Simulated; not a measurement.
Question: All-electron atom: neutral americium in [Rn] 5f7 7s2. All-electron calculation, Dirac Kohn-Sham, exchange-only LDA, spin-unpolarised, spherical densities, point nucleus; open shells are shared between the two j in proportion to 2j + 1. Program: a radial shooting solver on a logarithmic mesh with Libxc functionals. Some entries of the table are withheld. Estimate them.

orbital  occ.  eigenvalue (eV)  <1/r> (bohr^-1)
1s1/2       2        -125242.2            130.6
2s1/2       2        -23676.25            33.22
2p1/2       2        -22851.20            33.08
2p3/2       4        -18356.94            23.65
3s1/2       2        -6035.114            12.03
3p1/2       2        -5660.697            11.91
3p3/2       4        -4616.429            9.412
3d3/2       4        -4031.900            9.319
3d5/2       6        -3823.986            8.832
4s1/2       2        -1563.377            5.159
4p1/2       2        -1393.396            5.043
4p3/2       4        -1116.480            4.180
4d3/2       4        -848.4067            4.005
4d5/2       6        -798.0736            3.834
4f5/2       6        -444.8466            3.580
4f7/2       8        -431.3670            3.516
5s1/2       2        -350.2940            2.316
5p1/2       2        -282.6160            2.202
5p3/2       4        -214.0769            1.876
5d3/2       4        -115.4979            1.654
5d5/2       6        -105.3176            1.587
6s1/2       2         -49.6223           0.9653
6p1/2       2         -30.0490           0.8498
6p3/2       4         -19.4074           0.7058
7s1/2       2          -3.2512           0.3037
5f5/2       3              (1)              (2)
5f7/2       4              (3)              (4)

Answer: 
(1) 5f5/2 eigenvalue (eV): -2.0641
(2) 5f5/2 <1/r> (bohr^-1): 1.020
(3) 5f7/2 eigenvalue (eV): -0.9189
(4) 5f7/2 <1/r> (bohr^-1): 0.9801

Timing: the run behind this took 0.23 s of wall time on one thread (processor not recorded).
